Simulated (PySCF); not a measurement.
An unknown is described by computed data only.

Formula: C7H13FO2.

| Item | Value |
| --- | --- |
| 1H NMR | chemical shifts (computed TMS as zero) by class: 5.57 (1 H), 4.84 (1 H), 3.92 (1 H), 3.82 (1 H), 3.76 (1 H), 3.67 (1 H), 3.39 (1 H), 3.23 (1 H), 1.18 (1 H), 1.06 (3 H), 1.03 (1 H) ppm [GIAO PBE0/pcSseg-1] |
| Rotational structure | rotational constants A, B, C: 2.003, 0.902, 0.696 GHz [GFN2-xTB] |
| 13C NMR | chemical shifts (computed TMS as zero) by class: 85.3 (1 C), 76.3 (1 C), 76.1 (1 C), 75.4 (1 C), 69.8 (1 C), 29.4 (1 C), 12.7 (1 C) ppm [GIAO PBE0/pcSseg-1] |
| NMR, other nuclei | isotropic shieldings of nuclei other than C and H, by class: 268 (1 O), 310 (1 O), 437 (1 F) ppm [GIAO PBE0/pcSseg-1] |
| Dipole | 1.99 D [PBE0/pcSseg-1] |

Electronic properties: PySCF, gas phase, density fitting. Levels stand in brackets. Isolated species at its GFN2-xTB geometry (one conformer only). NMR values are class means; diastereotopic atoms form classes of their own.

Q: What is the compound? Reason from the data.

A: Numbering: `[CH3:1][CH2:2][C@@H:3]1[CH2:4][O:5][CH2:6][C@@H:7]([CH2:8][F:9])[O:10]1`. Its formula, C7H13FO2, gives 1 degree of unsaturation: 1 ring and 0 π bonds in the structure found. 7 carbons fall into 7 classes; from least to most shielded: sp3 C–F carbon [C8] (85.3 ppm), ring sp3 carbon bound to oxygen [C3] (76.3 ppm), ring sp3 carbon bound to oxygen [C4] (76.1 ppm), ring sp3 carbon bound to oxygen [C7] (75.4 ppm), ring sp3 carbon bound to oxygen [C6] (69.8 ppm), chain CH2 carbon [C2] (29.4 ppm), methyl carbon [C1] (12.7 ppm). Hydrogen classes from least to most shielded: 1 H on an sp3 C–F carbon, C8 (5.57 ppm), 1 H on an sp3 C–F carbon, C8 (4.84 ppm), 1 H on an sp3 carbon bound to oxygen, C6 (3.92 ppm), 1 H on an sp3 carbon bound to oxygen, C6 (3.82 ppm), 1 H on an sp3 carbon bound to oxygen, C7 (3.76 ppm), 1 H on an sp3 carbon bound to oxygen, C4 (3.67 ppm), 1 H on an sp3 carbon bound to oxygen, C4 (3.39 ppm), 1 H on an sp3 carbon bound to oxygen, C3 (3.23 ppm), 1 H on a chain CH2 carbon, C2 (1.18 ppm), 3 H on a methyl carbon, C1 (1.06 ppm, a mean of values up to 0.9 ppm apart in this geometry), 1 H on a chain CH2 carbon, C2 (1.03 ppm). The other shieldings belong to: 268 ppm, cyclic ether oxygen [O10]; 310 ppm, cyclic ether oxygen [O5]; 437 ppm, alkyl fluorine [F9]. The optimised geometry has point group C1 and is an asymmetric top. Structure: `O1[C@@H](COC[C@H]1CF)CC`. Computed isomers that give other values at the same levels: `CCO[C@@H]1C[C@H]1[C@@H](F)OC` (13C chemical shifts (computed TMS as zero) by class: 116.0 (1 C), 71.6 (1 C), 58.4 (1 C), 56.3 (1 C), 26.8 (1 C), 16.0 (1 C), 9.0 (1 C) ppm); `CCO[C@@H]1C[C@@H]1[C@@H](F)OC` (13C chemical shifts (computed TMS as zero) by class: 118.3 (1 C), 71.9 (1 C), 60.6 (1 C), 58.2 (1 C), 25.8 (1 C), 17.3 (1 C), 8.7 (1 C) ppm); `CO[C@@H](C)C(C)(C)C(=O)F` (13C chemical shifts (computed TMS as zero) by class: 176.7 (1 C), 82.7 (1 C), 59.0 (1 C), 50.8 (1 C), 26.1 (1 C), 17.8 (1 C), 16.9 (1 C) ppm). The assignments are read from this structure; whether some other isomer fits the data as well wasn't checked. The mirror image fits equally.

Time and hardware: 4 timed runs behind this (PBE0/pcSseg-1 NMR shielding; inputs of 23 atoms) took 50 to 69 s of wall time each, on one thread of Arm Neoverse V1 or Intel Xeon Platinum 8375C (where recorded). Some hosts were shared, so the times are rough.
